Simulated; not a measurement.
Values are calculated unless marked as measured or tabulated.
Cn, 112 electrons, occupied as [Rn] 5f14 6d10 7s2 (a chosen configuration; the ground configuration is not known).

Level of theory: scalar-relativistic Kohn-Sham, LDA (Slater exchange, Perdew-Wang correlation), spin-unpolarised, spherical densities, point nucleus; hard spherical wall at 15 bohr (a radial shooting solver on a logarithmic mesh with Libxc functionals).

Energy parts (eV):
total: -1280219.29
kinetic: 1728079.53
electron-nucleus: -3445459.41
Hartree: 455190.79
exchange-correlation: -18030.21

Orbitals (lengths in bohr, moments of r in powers of bohr; <r^-3> diverges for s and p1/2; r(90%) holds 90 % of the orbital's charge):
orbital,occ.,eigenvalue (eV),<r^-3>,<r^4>,r(90%),<1/r>
1s,2,-193652.5,-,6.065e-08,0.0186,192.4
2s,2,-39436.82,-,7.389e-06,0.0649,45.19
2p,6,-29373.45,116400,9.224e-06,0.0685,31.37
3s,2,-10554.22,-,0.0002648,0.158,15.99
3p,6,-7876.629,30650,0.0004021,0.176,12.27
3d,10,-6302.446,2679,0.0003248,0.167,11.04
4s,2,-3007.359,-,0.004959,0.327,6.959
4p,6,-2143.759,8896,0.008234,0.371,5.577
4d,10,-1545.292,733.1,0.01002,0.392,4.987
4f,14,-989.1050,172.1,0.009112,0.384,4.627
5s,2,-776.6070,-,0.07158,0.634,3.292
5p,6,-489.2626,2552,0.1341,0.742,2.661
5d,10,-271.4523,185.2,0.2309,0.853,2.269
5f,14,-72.5346,31.42,0.5764,1.07,1.828
6s,2,-137.9429,-,1.255,1.30,1.490
6p,6,-61.3774,506.0,3.387,1.66,1.131
6d,10,-8.2578,19.51,24.43,2.69,0.7443
6f,0,2.7192,0.001851,12120,12.5,0.1064
7s,2,-9.7248,-,72.54,3.59,0.5230
7p,0,-0.9326,21.15,1040,7.08,0.2809
7d,0,1.6229,0.1952,8960,12.0,0.1254

The highest occupied level is 6d at -8.258 eV. Summed over all electrons, <r^2> = 77.92 bohr^2, which gives a Langevin (diamagnetic) susceptibility term of -61.7 x 10^-6 cm^3/mol. The pressure on the wall is 7.84e-08 GPa. The density falls to 0.001 e/bohr^3 at r = 4.29 bohr.

The calculation behind this took 0.17 s (wall time) on one thread (processor not recorded).
